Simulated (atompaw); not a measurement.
# How hard is this protactinium (Pa) PAW (atompaw) potential?

protactinium (Pa), PAW, made with atompaw 4.2.0.5 (PBE, scalar-relativistic). Core [Rn], reference 5f2 6d1 7s2 7p0. Waves: 7s (bound): rc 3.00 bohr; 7s channel at 2.45 Ry: rc 3.00 bohr; 7p (bound, empty): rc 3.00 bohr; 7p channel at 1.8 Ry: rc 3.00 bohr; 6d (bound): rc 3.00 bohr; 6d channel at 1.4 Ry: rc 3.00 bohr; 5f (bound): rc 3.00 bohr; 5f channel at 0.95 Ry: rc 1.50 bohr. Local part: troulliermartins scheme with l = 4 at 0 Ry, radius 2.50 bohr. Core correction: smooth core density matched at 2.30 bohr. Augmentation charge: sinc compensation charge, radius 2.75 bohr; PAW radius 3.00 bohr; waves and projectors: custom rrkj gramschmidtortho.

The pseudo-atom Hamiltonian at the reference potential is diagonalised in spherical Bessel functions j_l(qr) that vanish at 20 bohr, with q² up to the cutoff. All-electron valence levels (Ry): 7s -0.3059, 7p -0.0856, 6d -0.1739, 5f -0.1727.

Q: How do the lowest levels (Ry) of each channel move with the cutoff, and are there ghosts?

A:

| cutoff (Ry) | s #1 | s #2 | p #1 | p #2 | d #1 | f #1 | f #2 | Σ f·Δε (mRy) |
| --- | --- | --- | --- | --- | --- | --- | --- | --- |
| 8 | -4.6824 | -0.3058 | -0.1119 | 0.0427 | -0.1712 | -0.1102 | 0.0935 | 127.9 |
| 10 | -4.6858 | -0.3059 | -0.2266 | 0.0060 | -0.1734 | -0.1526 | 0.0933 | 40.6 |
| 12 | -4.6972 | -0.3059 | -1.5801 | -0.0816 | -0.1738 | -0.1682 | 0.0932 | 9.1 |
| 15 | -4.7195 | -0.3059 | -2.8736 | -0.0853 | -0.1738 | -0.1724 | 0.0932 | 0.7 |
| 18 | -4.7427 | -0.3059 | -3.2797 | -0.0854 | -0.1739 | -0.1725 | 0.0932 | 0.5 |
| 21 | -4.7488 | -0.3059 | -3.4650 | -0.0854 | -0.1739 | -0.1725 | 0.0931 | 0.3 |
| 400 | -4.7558 | -0.3059 | -3.5549 | -0.0855 | -0.1739 | -0.1727 | 0.0930 | 0.0 |

Result: ghost states, extra bound levels that the all-electron valence spectrum of the same l lacks: s at -64.7 eV, p at -48.4 eV (a true bound ghost makes a file unfit for plane-wave use); 10 mRy is reached at 12 Ry and 1 mRy at 15 Ry.

Cost: the atompaw run behind this took 19 s of wall time on one thread (processor not recorded).
